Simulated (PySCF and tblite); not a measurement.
The numbers below are computed, except where a source is named.
C6H11Br, numbered as in [Br:1][CH:2]1[CH2:3][CH2:4][CH2:5][CH2:6][CH2:7]1. The ensemble was built from 90 distance-geometry starts (ETKDG and KDG, MMFF94s, GFN2-xTB) and rests on PBE0-D3(BJ)/def2-SVP geometries. Free energies are PBE0-D3(BJ)/def2-TZVP single points with GFN2-xTB rigid-rotor and vibrational terms (modes under about 100 cm⁻¹ blended into free rotors). Symmetry numbers and mirror images are counted. Conformers within 4 kcal/mol (GFN2-xTB free energy) were kept, 5 at most. GIAO shieldings: PBE0/pcSseg-1. Shifts are against TMS (¹H), TMS (¹³C) at the same level. Run with PySCF (density fitting) and tblite.

The 6-ring runs over atoms 2–3–4–5–6–7.

```
conformer                                       shape  point group  mirror pair  ΔE(DFT)  Δ(G−E) at 298.15 K  δ H2 (ppm)
        1  6-ring chair (all substituents equatorial)           Cs           no     0.00                0.00        3.56
        2                    6-ring chair (Br1 axial)           Cs           no     0.26                0.20        4.38
```

Energies in kcal/mol; the thermal term leaves out symmetry numbers and mirror images.

Work out the weights at 298.15 K and the ¹H shift of H2 under fast exchange.

RT = 0.592 kcal/mol. Each conformer gets RT ln(σ/g), with σ the rotational symmetry number and g = 2 for a mirror pair: 1: σ = 1, g = 1, G = 0.00 + 0.00 + 0.00 = 0.00, 0.00 above the lowest, exp(−ΔG/RT) = 1.000; 2: σ = 1, g = 1, G = 0.26 + 0.20 + 0.00 = 0.45, 0.45 above the lowest, exp(−ΔG/RT) = 0.464. The sum is 1.464, so the weights are 68.3, 31.7 %. The averaged shift is 3.82 ppm. At 298.15 K the leading conformer alone gives 3.56 ppm and bare DFT energies give 3.88 ppm.

Spin–orbit effects of the heavy atoms on shieldings are missing.

The calculation behind this (18 atoms in its input) took 4.2 min of wall time on one thread of Arm Neoverse V1. The host was shared, so the time is rough.
